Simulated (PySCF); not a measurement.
Compound: C₃H₆ClFSi.
SMILES with atom numbers: `[F:1][Si:2]1([Cl:3])[CH2:4][CH2:5][CH2:6]1` (hydrogens: H7, H8 on C4; H9, H10 on C5; H11, H12 on C6)

Geometry (PBE0-D3(BJ)/def2-SVP, Å), atoms numbered from 1 in this order:
```xyz
12
C3H6ClFSi angstrom
F      2.4447    0.1410    0.7597
Si     1.2156   -0.0015   -0.2907
Cl     2.0792   -0.1629   -2.1545
C     -0.1155   -1.2243    0.1732
C     -1.0735    0.0031    0.3257
C     -0.1771    1.2209   -0.0750
H      0.0465   -1.7973    1.0977
H     -0.4140   -1.9263   -0.6189
H     -1.4421    0.0992    1.3574
H     -1.9538   -0.0859   -0.3272
H     -0.5073    1.7456   -0.9829
H     -0.0392    1.9655    0.7228
```

Jobs on this species (12 atoms, 64 electrons) with PySCF (density fitting). Hardware of each: Arm Neoverse V1, one thread (shared host). Other jobs ran on the host; a repeat could differ by tens of per cent or more. Peak memory is the resident size of the whole Python process, interpreter and libraries included.

Question: Rank these jobs by wall time, shortest first.
A. PBE0-D3(BJ)/def2-SVP, grid level 1; geometry optimisation from a GFN2-xTB start shaken at random; 122 basis functions
B. PBE0/def2-SVP; 10 singlets by full TDDFT, 4 Tamm–Dancoff triplets, polarisability; 122 basis functions
C. PBE0/cc-pVTZ; shieldings, ring-centre shieldings, charges and field gradients; 272 basis functions

Answer: B (15 s), C (34 s), A (61 s).

All jobs:

```tsv
level and settings	work	basis functions	SCF cycles	wall time	peak memory
PBE0/def2-SVP	shieldings, ring-centre shieldings, charges and field gradients	122	12	9.4 s	0.64 GiB
B3LYP/pcSseg-1	shieldings, ring-centre shieldings	146	13	14 s	0.80 GiB
PBE0/def2-SVP	10 singlets by full TDDFT, 4 Tamm–Dancoff triplets, polarisability	122	12	15 s	0.64 GiB
OPBE/pcSseg-1	shieldings, ring-centre shieldings	146	14	20 s	0.77 GiB
KT2/pcSseg-1	shieldings, ring-centre shieldings	146	14	20 s	0.77 GiB
PBE0/cc-pVTZ	shieldings, ring-centre shieldings, charges and field gradients	272	14	34 s	1.1 GiB
PBE0/aug-cc-pVDZ	10 singlets by full TDDFT, 4 Tamm–Dancoff triplets, polarisability	200	13	35 s	0.84 GiB
PBE0/pcSseg-2	shieldings, ring-centre shieldings, charges and field gradients	314	14	49 s	1.2 GiB
PBE0-D3(BJ)/def2-SVP, grid level 1	geometry optimisation from a GFN2-xTB start shaken at random	122	45	61 s	0.48 GiB
```

Q: What do all jobs in the table cost together?

A: About 4.3 min; the longest takes about 24 % of that, and about 6.5 times as long as the shortest.
